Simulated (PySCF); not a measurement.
C2H6ClFSi2, SMILES F[C@H]1C[SiH2][Si@H]1Cl. Atoms are numbered in the order given.

```xyz
12

F      0.3952    -2.3024    -0.4531
C     -0.1398    -1.0978    -0.8671
C     -1.5338    -0.7995    -0.2811
Si    -1.5297     1.1198    -0.4603
Si     0.7436     0.5494    -0.3841
Cl     1.4066     0.4564     1.5913
H     -0.2083    -1.1182    -1.9743
H     -1.5097    -1.0152     0.8013
H     -2.3528    -1.3819    -0.7304
H     -2.1747     1.8706     0.6495
H     -2.0450     1.5937    -1.7768
H      1.8680     1.0286    -1.2327
```

The structure is a stationary point at B3LYP-D3(BJ)/def2-SVP. The structure was generated by enumeration; whether it is a known compound was not checked.

Computed with M06-2X/def2-TZVP (PySCF).

Atomic charges (e):

```csv
atom,meta-Löwdin,IAO,Mulliken,Löwdin
F1,-0.32,-0.33,-0.23,0.09
C2,-0.01,-0.07,-0.01,-0.46
C3,-0.44,-0.55,-0.44,-0.38
Si4,0.36,0.47,0.12,0.23
Si5,0.57,0.67,0.30,-0.03
Cl6,-0.30,-0.32,-0.23,0.20
H7,0.11,0.13,0.13,0.14
H8,0.13,0.16,0.19,0.16
H9,0.12,0.15,0.16,0.13
H10,-0.06,-0.09,0.01,-0.02
H11,-0.08,-0.11,0.00,-0.03
H12,-0.08,-0.10,0.00,-0.03
```

Computed Mayer and Wiberg (Löwdin basis) orders of the bonds:
```
bond     Mayer  Wiberg
-------  -----  ------
F1–C2     0.95    1.64
C2–C3     0.91    1.24
C3–Si4    0.92    1.09
C2–Si5    0.94    1.04
Si4–Si5   0.95    1.03
Si5–Cl6   1.14    1.77
C2–H7     0.95    0.83
C3–H8     0.94    0.83
C3–H9     0.94    0.87
Si4–H10   0.96    0.94
Si4–H11   0.95    0.94
Si5–H12   0.94    0.93
```
